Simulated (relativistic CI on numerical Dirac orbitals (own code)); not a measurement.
# Forbidden lines of Ts XLII

Computed by Dirac-Coulomb-Breit CI, KLI orbitals optimised for each configuration, a model potential for QED, unscaled Slater integrals (own radial code, finite nucleus).

Configurations in the expansion (outside the closed core [Kr] 4d10 4f14): 5s2 5p6 5d8, 5s2 5p6 5d7 5f, 5s2 5p5 5d9, 5s2 5p6 5d7 5g, 5s2 5p6 5d7 6s, 5s2 5p5 5d8 5f, 5s 5p6 5d9, 5s2 5p6 5d6 5f 6s, 5s2 5p6 5d7 6p, 5s2 5p5 5d8 5g, 5s 5p6 5d8 5f, 5s2 5p6 5d6 6s 6p, 5s2 5p6 5d7 6d, 5s2 5p5 5d8 6s, 5s2 5p6 5d6 5g 6p, 5s2 5p6 5d6 6s2, 5s2 5p6 5d5 5f 6s2, 5s2 5p6 5d5 5g 6s2, 5s2 5p5 5d6 5f 6s2, 5p6 5d10, 5p5 5d10 5f, 5p6 5d9 6s, 5p5 5d10 6s, 5p5 5d9 5f 6s. Double excitations out of closed p, d and f shells are left out; levels of such configurations are missing from the list, as are those of other unlisted configurations, and high levels can miss mixing partners. These lack a partner that the ground configuration has and come out too high: 5s2 5p5 5d8 5g.

```
λ vac (nm)                      Lower                       Upper  Type   A (s⁻¹)  E lower (cm⁻¹)  E upper (cm⁻¹)
    4.2163       5s2 5p6 5d8 3F_4 [1]   5s2 5p6 5d7 6s 3P_2 [110]    E2  7.51e+07               0         2371750
    4.2490       5s2 5p6 5d8 3F_4 [1]   5s2 5p6 5d7 6s 3F_4 [103]    E2  1.91e+08               0         2353500
    4.2618       5s2 5p6 5d8 1D_2 [2]   5s2 5p6 5d7 6s 3P_2 [110]    E2  4.61e+07           25310         2371750
    4.2952       5s2 5p6 5d8 1D_2 [2]   5s2 5p6 5d7 6s 3F_4 [103]    E2  6.37e+07           25310         2353500
    4.2960       5s2 5p6 5d8 3F_4 [1]    5s2 5p6 5d7 6s 5F_5 [90]    E2  4.95e+07               0         2327741
    4.3510       5s2 5p6 5d8 3F_4 [1]   5s2 5p6 5d7 5f 5G°_6 [79]    M2  4.98e+04               0         2298312
    5.2081       5s2 5p6 5d8 3F_4 [1]   5s2 5p6 5d7 5f 3H°_6 [29]    M2  1.59e+05               0         1920084
    5.2275       5s2 5p6 5d8 1G_4 [7]  5s2 5p6 5d7 5f 3H°_6 [100]    M2  1.23e+05          436876         2349838
    21.619  5s2 5p6 5d7 5f 3H°_6 [15]   5s2 5p6 5d7 5f 3K°_7 [77]    M1  8.96e+04         1833352         2295909
    21.785  5s2 5p6 5d7 5f 3I°_7 [16]   5s2 5p6 5d7 5f 3K°_7 [77]    M1  5.26e+04         1836868         2295909
    22.151       5s2 5p6 5d8 3P_1 [6]        5s2 5p6 5d8 3P_0 [9]    M1  2.61e+06          432947          884394
    22.241  5s2 5p6 5d7 5f 5G°_5 [12]   5s2 5p6 5d7 5f 1I°_6 [70]    M1  8.62e+04         1816036         2265648
    22.890       5s2 5p6 5d8 3F_4 [1]        5s2 5p6 5d8 1G_4 [7]    M1  3.79e+05               0          436876
    22.999  5s2 5p6 5d7 5f 3I°_7 [31]  5s2 5p6 5d7 5f 3H°_6 [111]    M1  3.27e+05         1939592         2374388
    23.269  5s2 5p6 5d7 5f 3H°_6 [29]  5s2 5p6 5d7 5f 3I°_7 [101]    M1  1.02e+05         1920084         2349849
    23.269  5s2 5p6 5d7 5f 3H°_6 [29]  5s2 5p6 5d7 5f 3H°_6 [100]    M1  2.66e+05         1920084         2349838
    23.322  5s2 5p6 5d7 5f 3I°_7 [16]   5s2 5p6 5d7 5f 1I°_6 [70]    M1  1.31e+05         1836868         2265648
    23.541  5s2 5p6 5d7 5f 5I°_8 [30]  5s2 5p6 5d7 5f 3I°_7 [101]    M1  2.03e+05         1925065         2349849
    23.867  5s2 5p6 5d7 5f 5I°_8 [30]   5s2 5p6 5d7 5f 3L°_9 [98]    M1  7.06e+04         1925065         2344062
    23.967       5s2 5p6 5d8 3F_3 [4]        5s2 5p6 5d8 3F_2 [8]    M1  1.63e+06          395065          812301
    24.010  5s2 5p6 5d7 5f 3I°_7 [31]  5s2 5p6 5d7 5f 3I°_6 [105]    M1  5.85e+05         1939592         2356076
    24.375  5s2 5p6 5d7 5f 3I°_7 [31]  5s2 5p6 5d7 5f 3I°_7 [101]    M1  4.74e+05         1939592         2349849
    24.532       5s2 5p6 5d8 1D_2 [2]        5s2 5p6 5d8 3P_1 [6]    M1  6.55e+05           25310          432947
    24.545  5s2 5p6 5d7 5f 5G°_5 [12]   5s2 5p6 5d7 5f 5I°_6 [54]    M1  7.16e+04         1816036         2223445
    24.586  5s2 5p6 5d7 5f 5I°_8 [30]   5s2 5p6 5d7 5f 5I°_8 [93]    M1  7.52e+05         1925065         2331796
    24.617  5s2 5p6 5d7 5f 3I°_7 [16]   5s2 5p6 5d7 5f 3L°_8 [64]    M1  6.22e+04         1836868         2243094
    24.801  5s2 5p6 5d7 5f 3H°_6 [15]   5s2 5p6 5d7 5f 3K°_6 [61]    M1  4.77e+05         1833352         2236567
    25.019  5s2 5p6 5d7 5f 3I°_7 [16]   5s2 5p6 5d7 5f 3K°_6 [61]    M1  1.76e+05         1836868         2236567
    25.098  5s2 5p6 5d7 5f 5I°_8 [30]   5s2 5p6 5d7 5f 5I°_7 [88]    M1  1.06e+06         1925065         2323499
    25.152  5s2 5p6 5d7 5f 3I°_7 [16]   5s2 5p6 5d7 5f 3L°_7 [59]    M1  6.73e+05         1836868         2234443
    25.204       5s2 5p6 5d8 1D_2 [2]        5s2 5p6 5d8 3P_2 [5]    M1  8.11e+05           25310          422065
    25.312       5s2 5p6 5d8 3F_4 [1]        5s2 5p6 5d8 3F_3 [4]    M1  1.32e+06               0          395065
    25.626       5s2 5p6 5d8 3P_2 [5]        5s2 5p6 5d8 3F_2 [8]    M1  4.88e+05          422065          812301
    25.635  5s2 5p6 5d7 5f 3H°_6 [15]   5s2 5p6 5d7 5f 5I°_6 [54]    M1  2.33e+05         1833352         2223445
    25.829  5s2 5p6 5d7 5f 3G°_5 [33]  5s2 5p6 5d7 5f 3H°_6 [100]    M1  1.55e+05         1962675         2349838
    25.868  5s2 5p6 5d7 5f 3I°_7 [16]   5s2 5p6 5d7 5f 5I°_6 [54]    M1  1.03e+06         1836868         2223445
    26.048  5s2 5p6 5d7 5f 3I°_7 [31]   5s2 5p6 5d7 5f 5I°_7 [88]    M1  1.98e+05         1939592         2323499
    26.439  5s2 5p6 5d7 5f 3H°_6 [29]   5s2 5p6 5d7 5f 5G°_6 [79]    M1  3.73e+05         1920084         2298312
    27.045       5s2 5p6 5d8 1D_2 [2]        5s2 5p6 5d8 3F_3 [4]    M1  1.03e+05           25310          395065
    27.780  5s2 5p6 5d7 5f 3H°_6 [35]  5s2 5p6 5d7 5f 3I°_6 [105]    M1  3.40e+05         1996107         2356076
    27.877  5s2 5p6 5d7 5f 3I°_7 [31]   5s2 5p6 5d7 5f 5G°_6 [79]    M1  3.88e+05         1939592         2298312
    29.227       5s2 5p6 5d8 1S_0 [3]        5s2 5p6 5d8 3P_1 [6]    M1  3.31e+05           90793          432947
    30.544  5s2 5p6 5d7 5f 3H°_6 [35]   5s2 5p6 5d7 5f 5I°_7 [88]    M1  1.20e+05         1996107         2323499
    30.873  5s2 5p6 5d7 5f 3H°_5 [24]   5s2 5p6 5d7 5f 5I°_6 [54]    M1  7.19e+04         1899537         2223445
    40.481  5s2 5p6 5d7 5f 3H°_5 [43]   5s2 5p6 5d7 5f 5G°_6 [79]    M1  2.07e+05         2051282         2298312
```

Terms are leading LS components. Brackets give the number of a level in order of energy, since labels repeat. The list gives strong lines, with weight on those to low levels, among the lowest 400 of 8544 levels, so that lines to higher ones, which can be the strongest, are missing. Levels whose partners in the same complex of configurations lie outside the list can be far off, and so can their lines. Rates are taken at the computed energies, electric ones in the length gauge.

At this charge energies of transitions that change n are usually good to better than 1 %, and those within a shell (Δn = 0) to a few per cent.

LS names give the leading component of a level, which can be under half, so a name can repeat, a term be missing and a line seem to break the LS rules.

Cost: the calculation behind this took 20 s of wall time on one thread of Arm Neoverse N1. The host was shared with other jobs.
